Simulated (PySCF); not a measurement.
**Computed data sheet: `C[Si](F)(F)F` (SiMeF3)**

SiMeF3, CH3F3Si.
Z-matrix (Å and degrees, PBE0-D3(BJ)/def2-SVP geometry), rows numbered from 1:
```
Si
C   1  1.8314
H   2  1.1000  1  110.71
H   2  1.1002  1  110.46  3  -120.08
H   2  1.1002  1  110.47  3   120.07
F   1  1.6039  2  111.88  3   179.01
F   1  1.6037  2  112.04  3    59.07
F   1  1.6038  2  111.97  3   -60.99
```

From PBE0-D3(BJ)/def2-SVP geometry optimisation, gas phase (PySCF):

| Item | Value |
| --- | --- |
| Point group | C3v |
| Rotational constants A, B, C | 3.908, 3.612, 3.609 GHz |

CAM-B3LYP/def2-SVPD ground state and vertical TDDFT (core frozen in the response) (PySCF):

| Quantity | Value |
| --- | --- |
| Dipole moment | 2.74 D |
| HOMO energy | -12.13 eV |
| LUMO energy | 0.70 eV |
| HOMO–LUMO gap | 12.83 eV |
| Lowest singlet excitation | 9.63 eV (129 nm, f = 0.167) |
| Lowest triplet excitation (Tamm–Dancoff) | 9.22 eV |
| Static isotropic polarisability | 35.4 au |
| Electronic spatial extent ⟨r²⟩ about the centre of nuclear charge | 462 bohr² |

B3LYP/pcSseg-1 ground state and GIAO shieldings, non-relativistic (PySCF):

| Item | Value |
| --- | --- |
| 13C chemical shifts (computed TMS as zero) by class | -9.0 (C2) ppm |
| 1H chemical shifts (computed TMS as zero) by class | 0.36 (H3/H4/H5) ppm |
| Isotropic shieldings of nuclei other than C and H, by class | 311 (F6/F7/F8), 387 (Si1) ppm |

From delta-SCF UKS SCAN, pcX-2 on the ionised atom, pcseg-1 elsewhere, spin-free X2C; 2p3/2 from a spin–orbit splitting computed afterwards within the 2p shell (PySCF):

| Item | Value |
| --- | --- |
| Core binding energies | Si2p3/2 110.1 (Si1), C1s 291.6 (C2), F1s 693.3 (F6/F7/F8), Si1s 1850.4 (Si1) eV |

Monoisotopic mass (most abundant isotopes): 99.9956 u.

The rotational constants are those of a prolate symmetric top; the small spread among constants that symmetry makes equal is optimisation noise. No computed singlet falls in the visible range (750 to 380 nm, 1.65 to 3.26 eV); S1 lies 6.37 eV above its blue end. The dipole matches unit charges of opposite sign 0.57 Å apart (1 e·Å = 4.8032 D). The polarisability is 5.25 Å³ as a volume (1 au = 0.148185 Å³), or 0.71 au for each of the 50 electrons. The largest Löwdin shares of the HOMO are 0.40 on C2 and 0.18 on Si1. The 10 singlets span 9.63 to 11.68 eV, and their oscillator strengths add up to 0.46.

Time and hardware: 4 timed runs behind this (inputs of 8 atoms) took 5.7 to 26 s of wall time each, on one thread (processor not recorded). Among them: B3LYP/pcSseg-1 NMR shielding, 5.7 s; TDDFT CAM-B3LYP/def2-SVPD, 17 s; PBE0-D3(BJ)/def2-SVP geometry optimisation, 26 s. The times give a sense of scale, and aren't a controlled comparison.
